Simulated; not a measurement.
Results of a calculation; reference values are marked as such.
Correlation energies from several functionals, in hartree. Species: Cu [Ar] 3d10 4s1; K+ [Ar]; As21+ [Ne] 3s2; Ag+ [Kr] 4d10. Code: a radial shooting solver on a logarithmic mesh with Libxc functionals. Model: non-relativistic Kohn-Sham, PBE, spin-polarised, spherical densities, point nucleus. Every spin shell is full or empty, so the densities are truly spherical. Functionals are evaluated on that one density, not self-consistently.

functional,Cu,K+,As21+,Ag+
PW92,-2.5436,-1.4710,-1.3292,-4.4112
VWN5,-2.5558,-1.4777,-1.3346,-4.4307
PZ,-2.5387,-1.4685,-1.3309,-4.4089
Wigner,-1.5138,-0.93957,-0.65948,-2.4688
Chachiyo,-2.5035,-1.4450,-1.3163,-4.3520
PBEsol,-1.5388,-0.83994,-0.59292,-2.7794
PW91,-1.4562,-0.79236,-0.58414,-2.6538
AM05,-2.3404,-1.3380,-1.2009,-4.1064
OP (B88),-1.3182,-0.74901,-0.57685,-2.2817
TPSS,-1.3438,-0.72884,-0.49767,-2.4586
r2SCAN,-1.3720,-0.71639,-0.51516,-2.4629
B95,-1.5987,-0.84976,-0.72712,-2.9810
Tao-Mo,-1.2775,-0.67017,-0.45480,-2.3718

Timing: 4 timed runs behind this took 0.12 to 0.23 s of wall time each, on one thread (processor not recorded).
